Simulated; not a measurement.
Program: an electronic-structure code. Geometries: PBE0-D4/def2-TZVP. ΔE: electronic, gas phase. CCSD(T)/CBS is the MP2 limit (def2-TZVPP, def2-QZVPP) plus CCSD(T) − MP2 in def2-TZVPP, frozen cores. This one scheme is used for every species. Functionals use def2-TZVPP. HSE06 is defined as in plane-wave codes. One conformer a species, not always the lowest.

`C[SiH2][SiH](C)F` + H–F → `C[SiH2][SiH](F)F` + CH₄  (ligand exchange at the Si–C bond)

```json
{"level": "HSE06-D4", "ΔE (eV)": "-1.45"}
{"level": "BHLYP-D4", "ΔE (eV)": "-1.64"}
{"level": "CAM-B3LYP", "ΔE (eV)": "-1.67"}
{"level": "LC-ωPBE", "ΔE (eV)": "-1.52"}
```

Task: What does CCSD(T)/CBS give? (Best estimate.)

Result: The calculation gave: -1.52 eV. The listed levels differ from it by 0.07, -0.12, -0.15, 0.00 eV.

Task: What do rigid-rotor, harmonic-oscillator terms from PBE0-D4/def2-TZVP frequencies (298.15 K, 1 bar) make of the CCSD(T)/CBS value? (An estimate is asked.)

Result: the program gave: ΔZPE = +0.05 eV, ΔH = -1.48 eV, ΔS = -5 J/(mol·K), ΔG = -1.47 eV. Modes under 50 cm⁻¹ make the entropy rough.

Largest T1 diagnostic among the species: 0.012.

The D4 term adds +0.06 eV with B3LYP and +0.04 eV with PBE0; it sums over pairs of atoms, weighted by their polarisabilities, and B3LYP, whose exchange is more repulsive, gets the larger term. In def2-TZVPP, CCSD(T) changes the Hartree–Fock value by +0.24 eV (the triples alone add +0.03 eV) and MP2 changes it by +0.24 eV. Leaving LDA and LC-ωPBE aside and taking each functional with its dispersion term where it has one, the values, not all of them listed here, spread over 0.23 eV, from BHLYP-D4 to revPBE-D4. LDA lies +0.04 eV from PBE without D4.

B3LYP here is the variant with VWN-RPA as its local correlation; programs differ in this.

CCSD(T)/CBS has its own doubt, a few kJ/mol and more with outer-core shells, so smaller differences from it don't rank the levels.

Wall times of runs on species here (2 to 14 atoms): revPBE-D4/def2-TZVPP single point (4 runs), 0.15 to 1.2 s each on 2 to 4 threads; BHLYP-D4/def2-TZVPP single point (4 runs), 0.2 to 2 s each on 2 to 4 threads; LC-wPBE/def2-TZVPP single point, 1.8 s on 4 threads; CCSD(T)/def2-QZVPP single point (2 runs), 0.75 to 4.8 s each on 2 threads; MP2/def2-QZVPP single point (2 runs), 8.5 to 14 s each on 4 threads; PBE0-D4/def2-TZVP vibrational analysis (4 runs), 1.2 s to 1.8 min each on 2 to 4 threads. The processor was AMD EPYC 9R45 (where recorded). Some hosts were shared, and the program was a development build.
